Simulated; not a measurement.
Rf I, configuration [Rn] 5f14 6d(up 2, down 0) 7s2. All-electron calculation, scalar-relativistic Kohn-Sham, PBE, spin-polarised, spherical densities, finite nucleus; Fermi nuclear charge, rms radius 5.95 fm (estimated from 0.836 A^(1/3) + 0.57 fm). Program: a radial shooting solver on a logarithmic mesh with Libxc functionals.

Normalised radial functions P(r) = r R(r), r in bohr:

```
   r/bohr * 6p down, o 5f down, + 6d down (the largest magnitude, 1.13, reaches the edge; | marks zero, & curves that meet)
 0.002381                             &
 0.003279                             &*
  0.00448                             &*
 0.006169                             &*
 0.008496                             & *
   0.0117                             &  *
  0.01611                             &   *
  0.02201                             o+  *
  0.03031                             o+  *
  0.04174                             |o&
  0.05749                           * | o+
  0.07853                       *     |  + o
   0.1082                        *    | +      o
   0.1489                            +|*           o
   0.2051                         +   |       *     o
   0.2825                          +  |    *  o
   0.3859                      *o     | +
   0.5314        o        *           |     +
   0.7318  o                          | *+
    1.008      o                 +    |                  *
    1.377               o +           |                      *
    1.896              +       o      |               *
    2.611                +         o  |     *
    3.596                   +        o| *
    4.952                       +     &
    6.765                          +  &
    9.316                            +&
```

6p down: eigenvalue -32.953 eV, 4 radial nodes at r = 0.0504, 0.143, 0.322, 0.708 bohr, <r> = 1.46 bohr, 90 % of the charge inside 2.11 bohr. 5f down: eigenvalue -17.282 eV, 1 radial node at r = 0.344 bohr, <r> = 0.939 bohr, 90 % of the charge inside 1.47 bohr. 6d down (empty): eigenvalue -1.544 eV, 3 radial nodes at r = 0.131, 0.340, 0.837 bohr, <r> = 2.94 bohr, 90 % of the charge inside 4.91 bohr.

The calculation behind this took 0.48 s on one thread (processor not recorded).
